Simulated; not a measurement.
```yaml
crystal:
  periodic: [false, false, false]
  atoms:
    - {symbol: Ir, position_ang: [0.333225, -0.192179, 0.102578]}
    - {symbol: F, position_ang: [-0.311149, 0.093749, 2.187994]}
    - {symbol: N, position_ang: [0.588822, -0.128635, -1.928575]}
    - {symbol: H, position_ang: [1.442418, 0.238342, -1.786473]}
    - {symbol: H, position_ang: [0.143400, 0.831446, -2.093392]}
    - {symbol: H, position_ang: [-0.007811, -0.567568, -2.320509]}
    - {symbol: F, position_ang: [2.239135, -0.084208, 0.269656]}
    - {symbol: N, position_ang: [-1.733533, 0.046406, 0.598516]}
    - {symbol: H, position_ang: [-1.607969, 0.157379, 1.331898]}
    - {symbol: H, position_ang: [-2.539343, -0.841992, -0.053288]}
    - {symbol: H, position_ang: [-2.610007, 0.652904, -0.036508]}
    - {symbol: N, position_ang: [0.447501, 2.090106, 0.233940]}
    - {symbol: H, position_ang: [1.417825, 2.252118, 0.361860]}
    - {symbol: H, position_ang: [0.159259, 2.188065, 1.369730]}
    - {symbol: H, position_ang: [-0.054787, 2.697006, -0.544722]}
    - {symbol: N, position_ang: [0.346919, -2.181925, 0.168200]}
    - {symbol: H, position_ang: [0.015555, -2.684947, -0.202474]}
    - {symbol: H, position_ang: [0.166479, -2.267805, 1.358329]}
    - {symbol: H, position_ang: [1.184805, -2.394590, 0.449000]}
basis:
  gaussian: {orbitals: def2-mTZVP}
total_charge: 1
hamiltonian: {xc: {name: HF}}
correlation: {active_space: {window: {electrons: 2, orbitals: 1}}}
scf: {omitted_lower_state_checks: [starts]}
```

```sh
$ dft run in.yaml --threads 4 --pin off --events-out ev --progress --plain --max-ram 8704MiB
```

Shortened log:

```
Functional definition: HF
1760 factors; integrals over basis functions are off by at most 1.1e-3 eV
mean field evaluation 1: about -14313.5656 eV, gradient 8.1e1 eV
mean field evaluation 2: about -14314.0398 eV, gradient 8.1e1 eV
mean field evaluation 4: about -14327.8401 eV, gradient 7.3e0 eV
mean field evaluation 8: about -14328.0671 eV, gradient 8.6e-1 eV
mean field evaluation 16: about -14328.0730 eV, gradient 2.5e-6 eV
mean field -14328.07297393 eV, -526.5469698754 hartree, gradient 2.6e-6 eV, S^2 0.000000; 0 other end points of the search recorded, 0 dependent functions left out
reference -14328.07297393 eV, -526.5469698754 hartree; 37, 37 occupied and 149, 149 virtual orbitals, 1760 factors
state -14328.07297393 eV, -526.5469698754 hartree
Total energy: -14328.07297393 eV, -526.5469698754 hartree
Checks for a lower state left out: starts
```

Run time 6 s (4 threads of Arm Neoverse V1 on a shared host).

In the def2 sets Ir takes a core potential; there is no spin–orbit coupling.
